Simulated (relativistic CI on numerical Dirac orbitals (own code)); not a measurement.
## Energy levels of No³⁸⁺

Computed by Dirac-Coulomb-Breit CI, separate exchange-only KLI orbitals for each configuration, model QED, unscaled Slater integrals (own radial code, finite nucleus).

Configuration list (outside the closed core [Kr] 4d10): 4f14 5s2 5p2, 4f14 5s 5p3, 4f14 5s2 5p 5d, 4f14 5p4, 4f14 5s2 5d2, 4f14 5s2 5p 5f, 4f14 5s 5p2 5d, 4f14 5s2 5p 5g, 4f14 5s 5p2 5f, 4f14 5s2 5f2, 4f14 5p2 5d2, 4f12 5s2 5p4, 4f14 5p3 5d, 4f13 5s2 5p3, 4f14 5s2 5d 5f, 4f14 5s 5p2 5g, 4f14 5s 5p 5d2, 4f14 5s2 5p 6s, 4f13 5s 5p4, 4f14 5s2 5d 6s, 4f14 5s2 5g2, 4f14 5p2 5f2, 4f14 5s2 5p 6p, 4f14 5s2 5d 5g, 4f14 5p3 5f, 4f14 5s 5p 5d 5f, 4f13 5s 5p3 5d, 4f14 5p3 6s, 4f13 5s2 5p 5d2, 4f14 5s2 5f 6s, 4f14 5s 5p 5d 6s, 4f13 5s2 5p2 5d, 4f14 5s 5p2 6s, 4f14 5s2 5p 6d, 4f14 5p2 5g2, 4f14 5s2 6s2. Levels of other configurations are missing.

The lowest level is 4f14 5s2 5p2 3P_0, with 68 % of that term; Hund's rules for 4f14 5s2 5p2 give 3P with J = 0, in agreement.

| No. | Configuration | Term | J | E (10³ cm⁻¹) | % | Next component (%) | Lifetime (s) | jj configuration (%) |
| --- | --- | --- | --- | --- | --- | --- | --- | --- |
| 1 | 4f14 5s2 5p2 | 3P | 0 | 0.0 | 68 | 31 1S |  | 5p1/2^2 (100) |
| 2 | 4f14 5s2 5p2 | 3P | 1 | 1113.9 | 100 |  | 6.53e-08 | 5p1/2 5p3/2 (100) |
| 3 | 4f14 5s2 5p2 | 1D | 2 | 1139.6 | 65 | 35 3P | 3.05e-07 | 5p1/2 5p3/2 (99) |
| 4 | 4f14 5s 5p3 | 3P° | 2 | 1829.8 | 47 | 27 5S° | 2.80e-11 | 5s 5p3/2 (98) |
| 5 | 4f14 5s 5p3 | 3D° | 1 | 1922.1 | 32 | 28 1P° | 9.36e-13 | 5s 5p3/2 (96) |
| 6 | 4f14 5s2 5p 5d | 3F° | 2 | 2218.8 | 75 | 20 1D° | 2.76e-11 | 5p1/2 5d3/2 (99) |
| 7 | 4f14 5s2 5p2 | 3P | 2 | 2274.0 | 65 | 35 1D | 1.27e-08 | 5p3/2^2 (99) |
| 8 | 4f14 5s2 5p 5d | 3D° | 1 | 2327.6 | 50 | 29 1P° | 2.51e-13 | 5p1/2 5d3/2 (96) |
| 9 | 4f14 5s2 5p2 | 1S | 0 | 2330.9 | 68 | 31 3P | 1.21e-08 | 5p3/2^2 (99) |
| 10 | 4f14 5s2 5p 5d | 3P° | 2 | 2480.6 | 46 | 33 3D° | 1.57e-12 | 5p1/2 5d5/2 (97) |
| 11 | 4f14 5s2 5p 5d | 3F° | 3 | 2484.1 | 50 | 27 1F° | 2.09e-12 | 5p1/2 5d5/2 (98) |
| 12 | 4f14 5s 5p3 | 3D° | 2 | 2915.5 | 50 | 46 5S° | 2.00e-12 | 5s 5p1/2 5p3/2^2 (97) |
| 13 | 4f14 5s 5p2 5d | 3D | 1 | 2940.9 | 45 | 38 5F | 1.08e-11 | 5s 5p1/2^2 5d3/2 (99) |
| 14 | 4f14 5s 5p2 5d | 3D | 2 | 2963.5 | 30 | 18 5F | 1.06e-11 | 5s 5p1/2^2 5d3/2 (97) |
| 15 | 4f14 5s 5p3 | 3D° | 3 | 2973.7 | 97 | 2 4f14 5s2 5p 5d 3F° | 2.52e-12 | 5s 5p1/2 5p3/2^2 (97) |
| 16 | 4f14 5s 5p3 | 3P° | 0 | 3006.8 | 97 | 3 4f14 5s2 5p 5d 3P° | 1.38e-12 | 5s 5p1/2 5p3/2^2 (97) |
| 17 | 4f14 5s 5p3 | 3P° | 1 | 3058.0 | 41 | 21 3D° | 7.58e-13 | 5s 5p1/2 5p3/2^2 (96) |
| 18 | 4f14 5s 5p3 | 1D° | 2 | 3066.5 | 72 | 15 3D° | 5.39e-13 | 5s 5p1/2 5p3/2^2 (94) |
| 19 | 4f14 5s 5p3 | 3S° | 1 | 3073.9 | 35 | 24 3P° | 4.55e-13 | 5s 5p1/2 5p3/2^2 (98) |
| 20 | 4f14 5s 5p2 5d | 3D | 3 | 3188.3 | 35 | 19 5D | 1.93e-12 | 5s 5p1/2^2 5d5/2 (98) |
| 21 | 4f14 5s 5p2 5d | 3F | 2 | 3233.1 | 28 | 24 3D | 1.90e-12 | 5s 5p1/2^2 5d5/2 (96) |
| 22 | 4f14 5s2 5p 5d | 3D° | 2 | 3426.0 | 49 | 23 1D° | 2.96e-13 | 5p3/2 5d3/2 (94) |
| 23 | 4f14 5s2 5p 5d | 3P° | 0 | 3438.0 | 96 | 3 4f14 5s 5p3 3P° | 3.55e-13 | 5p3/2 5d3/2 (96) |
| 24 | 4f14 5s2 5p 5d | 3P° | 1 | 3439.3 | 56 | 36 3D° | 3.41e-13 | 5p3/2 5d3/2 (96) |
| 25 | 4f14 5s2 5p 5d | 3F° | 3 | 3439.7 | 47 | 34 1F° | 3.81e-13 | 5p3/2 5d3/2 (96) |
| 26 | 4f14 5s2 5p 5d | 3F° | 4 | 3568.7 | 99 |  | 2.77e-08 | 5p3/2 5d5/2 (99) |
| 27 | 4f14 5s2 5p 5d | 3P° | 2 | 3602.7 | 44 | 40 1D° | 2.77e-12 | 5p3/2 5d5/2 (96) |
| 28 | 4f14 5s2 5p 5d | 3D° | 3 | 3684.8 | 60 | 38 1F° | 7.75e-13 | 5p3/2 5d5/2 (95) |
| 29 | 4f14 5s2 5p 5d | 1P° | 1 | 3700.4 | 63 | 23 3P° | 1.27e-12 | 5p3/2 5d5/2 (97) |
| 30 | 4f14 5p4 | 3P | 2 | 3779.1 | 60 | 29 1D | 6.18e-13 | 5p3/2^2 (89) |
| 31 | 4f14 5s2 5p 5f | 3G | 3 | 3806.7 | 69 | 18 1F | 1.55e-12 | 5p1/2 5f5/2 (94) |
| 32 | 4f14 5p4 | 1S | 0 | 3827.7 | 58 | 32 3P | 6.86e-13 | 5p3/2^2 (90) |
| 33 | 4f13 5s2 5p3 | 3G | 5 | 3839.2 | 52 | 24 5F | 1.86e-05 | 4f7/2^7 5p3/2 (100) |
| 34 | 4f14 5s2 5p 5f | 3F | 2 | 3841.4 | 21 | 16 4f13 5s2 5p3 3D | 2.82e-12 | 4f7/2^7 5p3/2 (52) |
| 35 | 4f14 5s2 5p 5f | 3F | 2 | 3848.9 | 23 | 15 1D | 2.64e-12 | 5p1/2 5f5/2 (50) |
| 36 | 4f13 5s2 5p3 | 3F | 3 | 3855.0 | 35 | 28 3D | 1.74e-10 | 4f7/2^7 5p3/2 (99) |
| 37 | 4f13 5s2 5p3 | 3F | 4 | 3868.6 | 49 | 18 1G | 2.71e-10 | 4f7/2^7 5p3/2 (99) |
| 38 | 4f14 5s2 5p 5f | 3G | 4 | 3888.7 | 41 | 28 1G | 1.90e-12 | 5p1/2 5f7/2 (93) |
| 39 | 4f14 5s2 5p 5f | 3D | 3 | 3889.5 | 50 | 28 3F | 1.44e-12 | 5p1/2 5f7/2 (93) |
| 40 | 4f14 5s 5p2 5d | 5D | 0 | 3992.4 | 83 | 14 3P | 8.84e-12 | 5s 5p1/2 5p3/2 5d3/2 (97) |
| 41 | 4f14 5s 5p2 5d | 5D | 1 | 3995.7 | 49 | 20 5F | 1.22e-11 | 5s 5p1/2 5p3/2 5d3/2 (93) |
| 42 | 4f14 5s 5p2 5d | 5F | 2 | 3998.8 | 43 | 21 3F | 2.85e-12 | 5s 5p1/2 5p3/2 5d3/2 (95) |
| 43 | 4f13 5s2 5p3 | 3D | 1 | 4004.3 | 56 | 22 5F | 6.29e-11 | 4f5/2^5 4f7/2^8 5p3/2 (93) |
| 44 | 4f14 5s 5p2 5d | 5F | 3 | 4017.9 | 40 | 33 3F | 8.68e-12 | 5s 5p1/2 5p3/2 5d3/2 (88) |
| 45 | 4f13 5s2 5p3 | 3G | 4 | 4021.0 | 26 | 23 1G | 1.59e-09 | 4f5/2^5 4f7/2^8 5p3/2 (96) |

Energies count from the lowest computed level; ° marks odd parity; lifetimes are radiative, by E1, M1, E2, M2 decay to levels of this space only. Filled j subshells are mostly left out of the jj labels.

The mean weight of the leading LS term, summed over parents, in these 45 levels is 55 %, and that of the leading jj configuration (from the same eigenvectors) 94 %, so jj coupling describes them better and the LS labels are nominal.

At this charge energies of transitions that change n are usually good to better than 1 %, and those within a shell (Δn = 0) to a few per cent.

LS names give the leading component of a level, which can be under half, so a name can repeat, a term be missing and a line seem to break the LS rules.

Run time: the calculation behind this took 4.9 s of wall time on one thread (processor not recorded).
